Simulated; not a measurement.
Reaction (substitution at a C–Ga bond): `F[CH2][GaH][F]` + `O[SiH2]F` → `FCO[SiH2]F` + `[F][GaH2]`

Calculated with an electronic-structure code (gas phase, PBE0-D4/def2-TZVP geometries, no zero-point term in ΔE). CCSD(T)/CBS adds triple-zeta CCSD(T) − MP2 to the extrapolated MP2 energy (def2 sets, frozen cores). For Ga outer-core shells are correlated without core-valence functions, which leaves a few kJ/mol of doubt a bond. Scalar relativity is left out up to krypton. One conformer a species, not always the lowest.

```
         species  CCSD(T)/CBS(def2) energy (Eh)
`F[CH2][GaH][F]`                    -2163.39923
      `O[SiH2]F`                     -465.96250
    `FCO[SiH2]F`                     -604.39331
     `[F][GaH2]`                    -2024.95631
```

Question: Work out ΔE.

Answer: ΔE = (-604.39331) + (-2024.95631) − (-2163.39923) − (-465.96250) = 0.01211 Eh = +31.8 kJ/mol.

Largest T1 diagnostic among the species: 0.014.

In def2-TZVPP, CCSD(T) changes the Hartree–Fock value by +17.2 kJ/mol (the triples alone add +0.8 kJ/mol) and MP2 changes it by +21.7 kJ/mol. From PBE to PBE0 (25 % exact exchange), in def2-TZVPP and without D4, ΔE moves by −3.4 kJ/mol.

Wall-clock times of runs on species here (4 to 9 atoms): PBE0-D4/def2-TZVPP single point (4 runs), 1.4 to 3.2 s each; PBE0-D4/def2-TZVP vibrational analysis (4 runs), 27 s to 1.8 min each. They ran on 2 to 4 threads of Arm Neoverse V1 (where recorded). Some hosts were shared, so the times are rough. The program was a development build.
